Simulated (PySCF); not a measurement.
## Cm⁸⁸⁺: ionisation energy

Cm⁸⁸⁺ [He] 2s2 2p4 [2p1/2^2 2p3/2^2, M_J = 2] → Cm⁸⁹⁺ [He] 2s2 2p3 [2p1/2^2 2p3/2^1, M_J = 3/2], as a difference of total energies. All numbers are calculated (PySCF 2.14, the two-component X2C-1e Hamiltonian, in an uncontracted even-tempered set (16 s from 90 bohr⁻², ratio 2.4; 14 p from 120 bohr⁻², ratio 2.4; 5 d from 390 bohr⁻², ratio 2.6; 4 f from 580 bohr⁻², ratio 2.6)). Correlated levels: nothing frozen; the 26 highest virtual spinors dropped. "Screened" scales the spin-orbit matrix elements by Boettger's factors to mimic the two-electron term; Breit and QED terms are absent.

```
                    method  ionisation energy (eV)
           GHF (spin-free)                 29923.1
          GMP2 (spin-free)                 29925.0
 GHF (screened spin-orbit)                 28711.2
GMP2 (screened spin-orbit)                 28712.0
```

For this ion Breit and QED terms and the two-electron picture change, all absent here, outweigh the correlation shift from GHF to GMP2.

The spin-free rows relax to the high-spin LS determinant and lack the spin-orbit shift.

The labels give the starting determinants; with spin-orbit coupling the two ends relaxed to ⟨J²⟩ = 6.00, ⟨L²⟩ = 3.37, ⟨S²⟩ = 1.40 and ⟨J²⟩ = 3.75, ⟨L²⟩ = 2.67, ⟨S²⟩ = 1.46.

For comparison: 28700 ± 300 eV (theoretical estimate listed by NIST; NIST Atomic Spectra Database, ionization energies).
